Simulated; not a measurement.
`C=[N][In]([F])[SH]` + silanol → `[F][In]([SH])[O][SiH3]` + `C=N`  (ligand exchange at the In–N bond)

Computed with an electronic-structure code on PBE0-D4/def2-TZVP structures; ΔE is electronic, products minus reactants. CCSD(T)/CBS adds triple-zeta CCSD(T) − MP2 to the extrapolated MP2 energy (def2 sets, frozen cores). This one scheme is used for every species. Functionals use def2-TZVPP. Elements past krypton have def2 core potentials. For In outer-core shells are correlated without core-valence functions, which leaves a few kJ/mol of doubt a bond. Each species was taken in one conformer, which may not be the lowest.

CCSD(T)/CBS gives -10.8 kcal/mol.

Another level gave -8.8 kcal/mol. Which?
A. revPBE/def2-TZVPP
B. HF/def2-TZVPP
C. PBE0/def2-TZVPP
D. LDA (SPW92)/def2-TZVPP

C. PBE0 -8.8, revPBE -7.6, HF/def2-TZVPP -13.1, LDA (SPW92) -6.4 kcal/mol.

What do rigid-rotor, harmonic-oscillator terms from PBE0-D4/def2-TZVP frequencies (298.15 K, 1 bar) make of the CCSD(T)/CBS value? (An estimate is asked.)

The program gave: ΔZPE = +0.6 kcal/mol, ΔH = -10.0 kcal/mol, ΔS = 8 J/(mol·K), ΔG = -10.6 kcal/mol. Modes under 50 cm⁻¹ make the entropy rough.

Largest T1 diagnostic among the species: 0.016.

In def2-TZVPP, CCSD(T) changes the Hartree–Fock value by +2.4 kcal/mol (the triples alone add +0.6 kcal/mol) and MP2 changes it by +3.1 kcal/mol. Leaving LDA and LC-ωPBE aside and taking each functional with its dispersion term where it has one, the values, not all of them listed here, spread over 3.9 kcal/mol, from BHLYP-D4 to revPBE-D4. LDA lies +1.0 kcal/mol from PBE without D4. From r2SCAN to r2SCAN0 (25 % exact exchange), in def2-TZVPP and without D4, ΔE moves by −0.7 kcal/mol.

CCSD(T)/CBS has its own doubt, a few kJ/mol and more with outer-core shells, so smaller differences from it don't rank the levels.

Wall-clock times of runs on species here (5 to 9 atoms): revPBE-D4/def2-TZVPP single point (4 runs), 0.8 to 3.6 s each; PBE0-D4/def2-TZVPP single point (4 runs), 0.8 to 6.5 s each; PBE0-D4/def2-TZVP relaxation (4 runs), 6 to 94 s each; CCSD(T)/def2-TZVPP single point (4 runs), 2.5 s to 7.3 min each. They ran on 2 to 4 threads of Arm Neoverse N1 or Arm Neoverse V1 (where recorded). Some hosts were shared, and the program was a development build.
